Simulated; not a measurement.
V IX, configuration [Ne] 3s2 3p2.5 3d0.5 (fractional occupations, a model configuration). Method: Dirac Kohn-Sham, PBEsol, spin-unpolarised, spherical densities, finite nucleus; open shells fill j = l - 1/2 first; Fermi nuclear charge, rms radius 3.6002 fm; computed with a radial shooting solver on a logarithmic mesh with Libxc functionals.

Normalised radial functions P(r) = r R(r) (large component), r in bohr:

r	2p3/2	3s1/2	3d5/2
0.003883	0.0055	0.0997	0.0000
0.005477	0.0107	0.1348	0.0000
0.007665	0.0205	0.1781	0.0001
0.01081	0.0392	0.2314	0.0002
0.01525	0.0740	0.2905	0.0004
0.02151	0.1369	0.3461	0.0011
0.03035	0.2463	0.3795	0.0029
0.0428	0.4263	0.3600	0.0075
0.06038	0.6996	0.2488	0.0186
0.08517	1.0677	0.0174	0.0442
0.1201	1.4779	-0.3103	0.0989
0.1695	1.7938	-0.6070	0.2054
0.239	1.8259	-0.6409	0.3876
0.3372	1.4696	-0.2178	0.6479
0.4756	0.8635	0.5520	0.9290
0.6709	0.3328	1.1596	1.0952
0.9464	0.0719	1.1138	0.9851
1.335	0.0069	0.5732	0.6058
1.883	0.0002	0.1438	0.2218
2.656	0.0000	0.0140	0.0389

2p3/2: eigenvalue -673.74 eV, 0 radial nodes, <r> = 0.273 bohr, 90 % of the charge inside 0.448 bohr. 3s1/2: eigenvalue -216.72 eV, 2 radial nodes at r = 0.0869, 0.375 bohr, <r> = 0.856 bohr, 90 % of the charge inside 1.25 bohr. 3d5/2 (empty): eigenvalue -146.47 eV, 0 radial nodes, <r> = 0.861 bohr, 90 % of the charge inside 1.34 bohr.

The calculation behind this needed 0.09 s (wall time) on one thread of Arm Neoverse N1. The host was shared with other jobs.
